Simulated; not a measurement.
The numbers below are computed, except where a source is named.
Br4+, 31 electrons, occupied as [Ar] 3d10 4s2 4p0.75 5s0.25 (fractional occupations, a model configuration).

Level of theory: scalar-relativistic Kohn-Sham, r2SCAN, spin-polarised, spherical densities, finite nucleus; open shells are filled with parallel spins first; meta-GGA in the generalised Kohn-Sham scheme; Fermi nuclear charge, rms radius 4.1629 fm (a radial shooting solver on a logarithmic mesh with Libxc functionals).

Energy parts (hartree):
| part | energy |
|---|---|
| total | -2602.33930 |
| kinetic | 2658.90470 |
| electron-nucleus | -6211.88335 |
| Hartree | 1041.45335 |
| exchange-correlation | -90.81399 |

Orbitals (lengths in bohr, moments of r in powers of bohr; <r^-3> diverges for s and p1/2):
orbital,occ.,eigenvalue (hartree),<r^-3>,<r^4>,<1/r>
1s up,1,-492.8210,-,0.00001564,35.65
1s down,1,-492.8167,-,0.00001564,35.65
2s up,1,-66.28546,-,0.003096,7.915
2s down,1,-66.28467,-,0.003096,7.914
2p up,3,-58.63376,1357,0.002252,7.730
2p down,3,-58.63061,1357,0.002252,7.730
3s up,1,-11.03122,-,0.1912,2.601
3s down,1,-11.02733,-,0.1909,2.600
3p up,3,-8.58304,197.4,0.2310,2.445
3p down,3,-8.57827,197.4,0.2301,2.445
3d up,5,-4.54767,23.43,0.3795,2.162
3d down,5,-4.54079,23.47,0.3729,2.165
4s up,1,-2.56154,-,9.598,0.8838
4s down,1,-2.50411,-,9.566,0.8869
4p up,0.75,-1.98573,23.83,15.51,0.7822
4p down,0,-1.92045,24.47,14.51,0.7910
5s up,0.25,-1.02700,-,195.6,0.4023

The highest occupied level is 5s up at -27.946 eV. The configuration is held as typed, so some empty levels lie below it. The electron density at the nucleus is 4.498e+04 e/bohr^3 (large components only). The spin density at the nucleus is 2.484 e/bohr^3 (1s -0.187, 2s 0.129, 3s 0.236, 4s -0.546, 5s 2.852). Summed over all electrons, <r^2> = 17.88 bohr^2, which gives a Langevin (diamagnetic) susceptibility term of -14.2 x 10^-6 cm^3/mol.

Cost: the run behind this needed 0.28 s on one thread (processor not recorded).
